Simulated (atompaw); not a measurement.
## Pseudopotential generation for rubidium (Rb): PAW (atompaw), PBE, scalar-relativistic.

Input for atompaw 4.2.0.5:

```
Rb 37
GGA-PBE scalarrelativistic loggrid 1500 logderivrange -2 5 176
5 5 3 0 0 0
5 0 1
5 1 0
0 0 0
c
c
c
c
v
c
c
c
v
c
2
3.00 2.40 2.95 2.40
y
1.75
n
y
0.25
n
y
0.2
y
0.65
n
modrrkj vanderbiltortho besselshape
3 0.5 vpsmatchnc
3.00
3.00
3.00
3.00
3.00
3.00
PWSCFOUT
UPFDX 0.0125d0 UPFXMIN -7.d0 UPFZMESH 37.d0
END
```

Command:

```bash
atompaw < Rb.input > Rb.log
```

The program printed (summary file):

```
[... start of the log left out ...]
   Valence                  :     -201.36556467342055

 PAW parameters:
       lmax =            2
         rc =    3.0189097798749014
        irc =         1115
   rc_shape =    2.4195198412346763
    rc_vloc =    2.9679479326870677
    rc_core =    2.4195198412346763
   Vloc: VPS match (norm-conservation) with l= 3;e=   5.0000E-01
   Projector type: modified RKKJ projectors + Vanderbilt ortho.
   Bessel compensation charge shape zeroed at   2.4195E+00

 Number of basis functions     6
 No.   n  nodes  l      Energy         Cp coeff         Occ
  1    5    4    0   -0.1640130E+00 -0.3467938E+02  0.1000000E+01
  2  999    5    0    0.1750000E+01 -0.1002076E+00  0.0000000E+00
  3    5    3    1   -0.5503510E-01 -0.1507221E+04  0.0000000E+00
  4  999    4    1    0.2500000E+00 -0.1983268E+02  0.0000000E+00
  5  999    1    2    0.2000000E+00 -0.2134774E+01  0.0000000E+00
  6  999    2    2    0.6500000E+00  0.1783021E-02  0.0000000E+00

 Eigenvalues of overlap operator (in the basis of projectors):
    1       -1.63046477E+01
    2       -5.00051410E-01
    3        4.56641912E-02
    4        2.50703739E+00
    5        3.70153858E+02
    6        1.54279271E+06

The overlap operator has at least one negative eigenvalue!
It might be not positive definite...
Program is stopping.
This probably means that your projectors are too similar
or that your PAW basis is incomplete.
Advice: try to change your input parameters (f.i. : reference energies).
```

The run stopped because the overlap operator built from these waves and projectors is not positive definite.

The run took about 4 s on one core of a shared server CPU.
